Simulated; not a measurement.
Starting geometry of a relaxation: CH6BN (intended: SMILES CBN), positions of C1 and N3 exchanged.

```xyz
9

C      1.4718     0.4040    -0.1105
B      0.2108    -0.2220     0.4672
N     -1.2056     0.1130    -0.1655
H     -2.0000    -0.4246     0.3924
H     -1.3893     1.2055    -0.1056
H     -1.2224    -0.2066    -1.2279
H      0.2804    -0.9456     1.4000
H      1.5732     0.0440    -1.0859
H      2.2810     0.0323     0.4357
```
Charge 0, spin multiplicity 1.

What does the optimisation end at, by PBE-D3(BJ)/def2-TZVP, restricted?

After 13 energy evaluations the energy has fallen by 1.67 eV and it keeps the bonding that the shown geometry already has, which is not the intended one. The end point (Cs): minimum.

Final geometry:
```xyz
9

C      1.4171    -0.0418    -0.1818
B      0.2439    -0.1465     0.6249
N     -1.1514     0.0981    -0.1545
H     -1.7727    -0.7179    -0.1162
H     -1.6782     0.8949     0.2210
H     -0.9367     0.2914    -1.1394
H      0.0452    -0.3820     1.7890
H      1.4072     0.1866    -1.2565
H      2.4256    -0.1828     0.2136
```

Another start of this set ends 2.03 eV lower at this level (the intended structure, SMILES CBN; Cs). Bonds are judged by distance (1.2 times the sum of covalent radii, 1.32 for bridging hydrogen, 1.5 where pieces are held stiffly; atoms across a flat four-ring of two O, N, S or halogen bridges, and doubly bridged s-block atoms, are not joined).
